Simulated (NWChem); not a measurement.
Species: GaH5O2; SMILES of its parts O.[OH][GaH2]

```xyz
8

Ga     0.2742     0.5041    -0.0001
H      0.7511     1.0466    -1.4008
H      0.8250     0.8213     1.4424
O     -1.5078    -0.1068     0.0678
H     -2.0280     0.1126    -0.7261
O      0.4763    -1.6513    -0.0775
H     -0.5325    -1.5323    -0.0289
H      0.7347    -2.0104     0.7939
```
Atoms are numbered in this order, from 1.

Program: NWChem. Pople sets run with spherical d functions. All runs use the structure optimised with PBE-D3(BJ)/def2-SVP. Level SCAN/6-31G*: energy and gradient on several grids; changes count from the extra-fine grid, which is no exact limit either.

```tsv
grid	size of the energy change (μHa)	largest change of a gradient component (μHa/bohr)	time, medium = 1 (rough)
xcoarse	700	10000	about 1
coarse	4000	1000	about 1
medium	3000	600	about 1
fine	3000	100	about 1
xfine	< 10	< 30	2
```
